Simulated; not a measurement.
Values are calculated unless marked as measured or tabulated.
Coulomb parameter of the 5f shell of neutral protactinium in the model configuration [Rn] 5f0.5 6d1 7s2 7p1.5, as a second difference U = [E(n + 0.25) + E(n - 0.25) - 2 E(n)] / (0.25)^2 with all orbitals relaxed. "Bare": the charge of the atom changes with n. "Screened": the 7p shell takes up the change at fixed total charge, which measures U(5f,5f) + U(7p,7p) - 2 U(5f,7p). Code: a radial shooting solver on a logarithmic mesh with Libxc functionals. Model: scalar-relativistic Kohn-Sham, PBE, spin-unpolarised, spherical densities, finite nucleus; Fermi nuclear charge, rms radius 5.6995 fm.

case,configuration,E - E(n) (eV)
start,[Rn] 5f0.5 6d1 7s2 7p1.5,0.000
bare +0.25,[Rn] 5f0.75 6d1 7s2 7p1.5,-2.327
bare -0.25,[Rn] 5f0.25 6d1 7s2 7p1.5,2.986
screened +0.25,[Rn] 5f0.75 6d1 7s2 7p1.25,-1.877
screened -0.25,[Rn] 5f0.25 6d1 7s2 7p1.75,2.196

U(bare) = 10.535 eV, U(screened by 7p) = 5.107 eV, against the Slater integral F0(5f,5f) = 17.597 eV with frozen orbitals. The step up makes a negative ion, whose loosely bound charge lowers the bare value.

Cost: 5 timed runs behind this took 0.24 to 0.25 s of wall time each (median 0.25 s), on one thread (processor not recorded).
